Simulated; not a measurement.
**One elementary step**

Start structure (CH6ClFSi, closed shell), relaxed at PBE0-D4/def2-TZVP:

```
10
angstrom
Si -2.0845 0.9002 -0.2705
F -1.6039 -0.6029 -0.4659
H -2.5751 1.3998 -1.5690
H -3.1035 0.9235 0.7959
Cl -0.4965 2.0312 0.3125
H 1.0097 -1.3456 -0.0564
C 1.9731 -0.9319 0.2392
H 1.8915 -0.5041 1.2381
H 2.2623 -0.1512 -0.4640
H 2.7269 -1.7190 0.2402
```

The step: SiH₂ClF ([F][SiH2][Cl]) + CH₄ → CH₅ClSi ([CH3][SiH2][Cl]) + HF; bonds formed: Si1–C7, F2–H6; bonds broken: Si1–F2, H6–C7. Computed with an electronic-structure code (basis: def2-TZVPP and def2-QZVPP); correlated methods freeze the cores. Extrapolation: Hartree–Fock as exp(−7.88 √X), correlation as X^−2.97. Energies below are by CCSD(T) at an estimated basis limit (MP2 extrapolated from triple and quadruple zeta, plus CCSD(T) − MP2 in triple zeta).

(1) What are the electronic barrier and the energy of the step, from the start structure to the end structure? (To be estimated.)

The T1 diagnostic stays at or below 0.011.

Answers

(1) The calculation gives: Barrier 3.003 eV; step energy 1.379 eV (uphill); reverse barrier, their difference, 1.624 eV. Barrier and step energy count from the start structure, the reverse barrier from the end structure.

The saddle point: One imaginary mode of 882i cm⁻¹.
| pair | start (Å) | saddle (Å) | end (Å) |
| --- | --- | --- | --- |
| Si1–C7 | 4.48 | 2.09 | 1.85 |
| F2–H6 | 2.75 | 1.25 | 0.93 |
| Si1–F2 | 1.59 | 1.90 | 3.38 |
| H6–C7 | 1.09 | 1.29 | 3.23 |

Zero-point energy (harmonic, PBE0-D4): ZPE is 1.825 eV at the start and 1.764 eV at the saddle, so the barrier goes from 3.003 to 2.942 eV.

Labels in which every atom is bracketed show which atoms are joined, not bond orders.

For scale, one of the runs: CCSD(T)/def2-TZVPP, 230 basis functions, launched by `dft run in.yaml --threads 3 --pin off --events-out ev --progress --plain --max-ram 6092MiB`. The run took 52 s on 3 CPU threads of an Intel Xeon (shared host), with 4.1 GiB of host memory at its peak.
